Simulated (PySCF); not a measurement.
A species of formula C7H8FN has this rotational fingerprint, computed with B3LYP/def2-SVPD in PySCF (dipole) on a GFN2-xTB geometry, gas phase:

| Property | Result |
| --- | --- |
| Rotational constants | A = 2804, B = 1259, C = 875.0 MHz |
| Dipole components | \|μa\| = 3.02 D, \|μb\| = 1.10 D, \|μc\| = 0.46 D |
| Inertial defect | -4.00 u·Å² |
| κ | -0.60 |

Task: Which candidate fits, each taken in the one conformer that was computed?
A. `[CH2:1]=[C:2]([C:3]#[N:4])/[C:5]([F:6])=[CH:7]/[CH2:8][CH3:9]` with C1–C2–C5–F6 0°, C5–C7–C8–C9 -122°
B. `[H]/[N:6]=[C:5](\[CH:4]=[C:3]=[C:2]=[CH2:1])[CH2:7][CH2:8][F:9]` with C3–C4–C5–N6 1°, C4–C5–C7–C8 -77°, C5–C7–C8–F9 71°
C. `[CH3:1][NH:2][c:3]1[cH:4][cH:5][cH:6][cH:7][c:8]1[F:9]` with C1–N2–C3–C4 15°
D. `[CH3:1][NH:2][c:3]1[cH:4][cH:5][cH:6][c:7]([F:8])[cH:9]1` with C1–N2–C3–C4 168°

Result: D. It is CNc1cccc(F)c1, an asymmetric top, point group C1. The candidates at the same level (rigid rotor, commonest isotopes):

```tsv
SMILES	A (MHz)	B (MHz)	C (MHz)	μa (D)	μb (D)	μc (D)	Δ (u·Å²)	point group	rotor
[H]/N=C(\C=C=C=C)CCF	3527	746.5	651.1	0.98	0.31	0.48	-44.09	C1	near-prolate asymmetric top
CNc1cccc(F)c1	2804	1259	875.0	3.02	1.10	0.46	-4.00	C1	asymmetric top
CNc1ccccc1F	2522	1522	956.4	1.43	1.02	0.44	-4.09	C1	asymmetric top
C=C(C#N)/C(F)=C/CC	2459	1038	762.6	1.60	2.07	0.07	-29.54	C1	asymmetric top
```

`[H]/N=C(\C=C=C=C)CCF` has B 41 % too low; `C=C(C#N)/C(F)=C/CC` has B 18 % too low; `CNc1ccccc1F` has B 21 % too high. No structure here is proved a minimum.

Cost: 4 timed runs behind this (TDDFT B3LYP/def2-SVPD; inputs of 17 atoms) took 46 to 51 s of wall time each, on one thread of AMD EPYC 7R43 or Arm Neoverse V2 (where recorded). Some hosts were shared, so the times are rough.
